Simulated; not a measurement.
Starting geometry of a relaxation: CH8OSi2 (intended: SMILES OC[SiH2][SiH3]), torsions set: O1-C2-Si3-Si4 = -120 deg, H5-O1-C2-Si3 = 180 deg, C2-Si3-Si4-H10 = -60 deg.

```xyz
12

O     -1.7517    -0.2283    -1.6060
C     -0.3932    -0.0181    -1.3405
Si     0.0904    -0.8690     0.2545
Si     0.8539     0.6520     1.6996
H     -1.9495     0.2425    -2.4574
H      0.2361    -0.3981    -2.1759
H     -0.2109     1.0706    -1.2296
H      1.1436    -1.8584    -0.0171
H     -1.0841    -1.5431     0.8270
H      2.0272     1.3248     1.1229
H     -0.1992     1.6417     1.9708
H      1.2375    -0.0165     2.9517
```
Charge 0, spin multiplicity 1.

Method: B3LYP (VWN5)/def2-TZVP, restricted as run.

After 21 energy evaluations the energy has fallen by 6.27 kcal/mol and the intended bonds are there. The end point (Cs): minimum. The set torsions now read 180, -180, -59°.

Final geometry:
```xyz
12

O     -1.3231    -0.7709    -2.1344
C     -0.5956     0.1299    -1.2932
Si    -0.1241    -0.7891     0.3026
Si     1.0817     0.6309     1.7437
H     -1.5666    -0.3142    -2.9473
H      0.3168     0.4902    -1.7871
H     -1.1961     1.0138    -1.0393
H      0.7084    -1.9711    -0.0333
H     -1.3546    -1.2569     0.9885
H      2.3208     1.1237     1.0889
H      0.2668     1.8107     2.1318
H      1.4657    -0.0969     2.9791
```

Another start of this set ends 0.45 kcal/mol lower at this level (same bonds; that end against this one: another conformation, O–C–Si–Si torsions 53° against 180°; C1). Bonds are judged by distance (1.2 times the sum of covalent radii, 1.32 for bridging hydrogen, 1.5 where pieces are held stiffly; atoms across a flat four-ring of two O, N, S or halogen bridges, and doubly bridged s-block atoms, are not joined).
